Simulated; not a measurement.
Program: an electronic-structure code.

Input:

```yaml
crystal:
  periodic: [false, false, false]
  atoms:
    - { symbol: C, position_ang: [0.149601, -2.949629, -0.295179] }
    - { symbol: C, position_ang: [0.423377, -1.764589, 0.282107] }
    - { symbol: O, position_ang: [0.031243, -0.564489, -0.256313] }
    - { symbol: Si, position_ang: [0.136615, 0.965319, 0.480228] }
    - { symbol: C, position_ang: [-0.04563, 2.187993, -0.934133] }
    - { symbol: O, position_ang: [-1.022707, 1.154523, 1.681844] }
    - { symbol: H, position_ang: [-0.418254, -3.00908, -1.235288] }
    - { symbol: H, position_ang: [0.50297, -3.878023, 0.172798] }
    - { symbol: H, position_ang: [0.997484, -1.701682, 1.226543] }
    - { symbol: H, position_ang: [1.431334, 1.071059, 1.217663] }
    - { symbol: H, position_ang: [-0.027442, 3.231363, -0.55888] }
    - { symbol: H, position_ang: [0.780836, 2.067022, -1.664093] }
    - { symbol: H, position_ang: [-0.999249, 2.032783, -1.479853] }
    - { symbol: H, position_ang: [0.299601, -2.849629, -0.295179] }
basis:
  gaussian: { orbitals: def2-SVP }
hamiltonian:
  xc: blyp
neb:
  order_check: false
  images: 7
  f_tol: 0.03
  max_iterations: 8
  spring: 20.0
  final_atoms:
    - { symbol: C, position_ang: [-0.03178567, -2.83100016, -0.17231168] }
    - { symbol: C, position_ang: [0.64420054, -1.69408429, 0.09114284] }
    - { symbol: O, position_ang: [0.1977457, -0.45335396, -0.27263494] }
    - { symbol: Si, position_ang: [0.97568749, 1.06365459, 0.21236233] }
    - { symbol: C, position_ang: [0.06426039, 2.18018039, -1.06732556] }
    - { symbol: O, position_ang: [-0.77053046, 1.28299082, 1.5771705] }
    - { symbol: H, position_ang: [-0.99140918, -2.81320601, -0.71019947] }
    - { symbol: H, position_ang: [0.38323035, -3.79911771, 0.13880747] }
    - { symbol: H, position_ang: [1.61868679, -1.71494444, 0.62046771] }
    - { symbol: H, position_ang: [-0.50091428, 0.94728736, 2.4582623] }
    - { symbol: H, position_ang: [0.00860091, 3.22945024, -0.70749194] }
    - { symbol: H, position_ang: [0.6567703, 2.19117998, -2.00930671] }
    - { symbol: H, position_ang: [-0.95839768, 1.82855091, -1.32039002] }
    - { symbol: H, position_ang: [-1.30894521, 0.55311227, 1.19024818] }
  initial_path: idpp
```

Command:

```bash
$ dft run input.yaml --threads 2 --pin off --max-ram 3072MiB --backend cpu --events-out ev --progress --plain --runs-dir out
```

Q: What happens when this is run, and what is wrong with the input?

A: The last atom was typed 0.18 Å from the first. The program accepted the input, but its numbers aren't properties of this system. The calculation hadn't finished when its time ran out.

```
WARN: NEB end point (image 0): max|allowed force component| = 1.655e3 eV/Å (the criterion of neb.relax_end_points is 1.000e-2). That is over neb.f_tol: it is no minimum, so the barrier can be far off. Relax it first
NEB end point (image 8): max|allowed force component| = 9.107e-3 eV/Å (the criterion of neb.relax_end_points is 1.000e-2)
NEB iter   1: max|band force component| = 5.266e1 eV/Å  barrier→ = 0.0000 eV  barrier← = 232.6708 eV  Δτ_max = 0.2000 Å  (1054 SCF iters)
NEB iter   2: max|band force component| = 1.207e1 eV/Å  barrier→ = 0.0000 eV  barrier← = 232.6708 eV  Δτ_max = 0.2000 Å  (494 SCF iters)
NEB iter   3: max|band force component| = 7.572e0 eV/Å  barrier→ = 0.0000 eV  barrier← = 232.6708 eV  Δτ_max = 0.2000 Å  (442 SCF iters)
NEB iter   4: max|band force component| = 3.052e0 eV/Å  barrier→ = 0.0000 eV  barrier← = 232.6708 eV  Δτ_max = 0.2000 Å  (405 SCF iters)
Error: SIGTERM received: run cancelled behind 602 evaluations of the mean field
```

Timing: the BLYP/def2-SVP path search behind this (14 atoms in its input) was stopped at its time limit after 90 s of wall time on 2 threads of Intel Xeon Platinum 8488C (Sapphire Rapids), with a peak memory of 0.19 GiB. The host was shared, and the program was a development build.
